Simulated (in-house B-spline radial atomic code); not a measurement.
**PBEsol excitations of Rf4+**

Method: PBEsol. Computed with a B-spline radial code for spherical atoms: linear response of the closed shell [Rn] 5f14 with the functional's adiabatic kernel; scalar-relativistic (spin-free one-electron X2C), finite nucleus, no spin-orbit coupling, no double excitations, S, P, D and F terms only; shells from n = 4 respond. Only terms of natural parity with L up to 3 were computed.

Spin-orbit coupling is strong here, so these LS terms don't match observed levels.

Command:
```bash
python run_td.py task.json out
```
Settings (radii: box in bohr, nucleus in fm):
```
Z                        104
electrons                100
configuration            [Rn] 5f14
hamiltonian              x2c
method                   pbesol
box_radius               19.1
rms_radius               5.95324
intervals                70
```

Run time, properties included: 11 s on 1 thread of Arm Neoverse N1 (shared host).

The lowest states, in the order of their Tamm-Dancoff energies; the method's threshold (minus the highest occupied level) is 55.97 eV. Labels give the largest channel, * marks a mixed state, and oscillator strengths are full-response dipole values. Semilocal kernels can invert the small singlet-triplet splittings of Rydberg terms. Energies in eV:

```csv
state,full response,Tamm-Dancoff,oscillator strength
5f → 6d 3P,?,?,-
5f → 6d 3F,19.806,19.826,-
5f → 7s 3F,20.154,20.157,-
5f → 7s 1F,?,?,-
5f → 6d 1F,20.459,20.476,-
5f → 6d 1P,21.902,22.229,0.355
5f → 7p 3D,29.898,29.902,-
5f → 7p 1D,30.21,30.23,-
6p → 6d 3P,34.81,34.87,-
6p → 6d 3F,35.33,35.37,-
6p → 7s 3P,36.23,36.23,-
6p → 7s 1P,36.60,36.62,0.312
6p → 6d 1F,36.87,36.91,-
5f → 8s 3F,38.71,38.71,-
5f → 8s 1F,38.76,38.76,-
5f → 7d 1P*,39.27,39.37,0.976
```

Task: Where does 5f → 7s 1F lie?

Result: At 20.307 eV in full response, 20.310 eV in Tamm-Dancoff.

Task: Where does 5f → 6d 3P lie?

Result: At 19.448 eV in full response, 19.493 eV in Tamm-Dancoff.

Task: How large is the singlet-triplet splitting of 5f → 7s (F terms) in Tamm-Dancoff?

Result: 0.153 eV, from the unrounded values.

Task: What polarisabilities and dispersion coefficient does the method give?

Result: Dipole 4.491 bohr³, quadrupole 7.321 bohr⁵, C6 28.71 hartree·bohr⁶ for two such species.
